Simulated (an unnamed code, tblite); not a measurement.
Removing an electron: Al(NHMe2)H3 (C₂H₁₀AlN). The state is a singlet with charge 0. Geometry: r2SCAN-D4/def2-SVP. The unnamed code, gas phase; energy differences of separate SCF runs; the oxidised species was run as a doublet alone.

```xyz
14

Al    0.8053   -1.5803    0.4575
N    -0.3932    0.0787    0.1925
C    -0.8621    0.1923   -1.2003
C     0.2812    1.3059    0.6536
H    -1.2069   -0.0858    0.7936
H    -1.3908   -0.7283   -1.4834
H     0.0131    0.3046   -1.8573
H    -1.5282    1.0619   -1.3352
H    -0.3725    2.1898    0.5566
H     0.5859    1.1825    1.7021
H     1.1855    1.4584    0.0463
H    -0.1894   -2.7273   -0.0734
H     1.0418   -1.4898    2.0459
H     2.0305   -1.1627   -0.4983
```

The xTB rows come from tblite. HOMO above LUMO, or a gap near zero within one spin, warns that the state may not be the lowest or that an electron is smeared out.

```csv
level,−HOMO (eV),vertical IE (eV),−LUMO (eV),HOMO–LUMO gap (eV),remarks
GFN1-xTB,11.25,14.34,4.47,6.78,–
GFN2-xTB,10.19,13.32,3.93,6.26,–
r2SCAN-D4/def2-TZVP,6.41,9.49,0.17,6.24,gap within one spin near zero (+1 doublet)
PBE0-D4/def2-TZVP,7.35,9.66,-0.12,7.48,–
```

Relaxing the oxidised species (r2SCAN-D4/def2-SVP) changes its energy by -1.03 eV at PBE0-D4/def2-TZVP, so the adiabatic ionisation energy to this nearest minimum is 8.63 eV.  Run but left out: PBE-D4/def2-TZVP (charge +1 doublet: an occupied level 0.18 eV above an empty one).  Raw xTB energy differences between charge states are shifted by several eV; the methods need an empirical correction for them.

Wall times with 14 atoms in the input: PBE0-D4/def2-TZVP single point in the unnamed code (3 runs), 1.8 to 6 s each on 4 threads; r2SCAN-D4/def2-TZVP single point in the unnamed code (2 runs), 2.9 to 6.5 s each on 4 threads. They ran on Arm Neoverse V2. The times give a sense of scale, and aren't a controlled comparison. The hosts were shared with other jobs. The unnamed code was a development build.
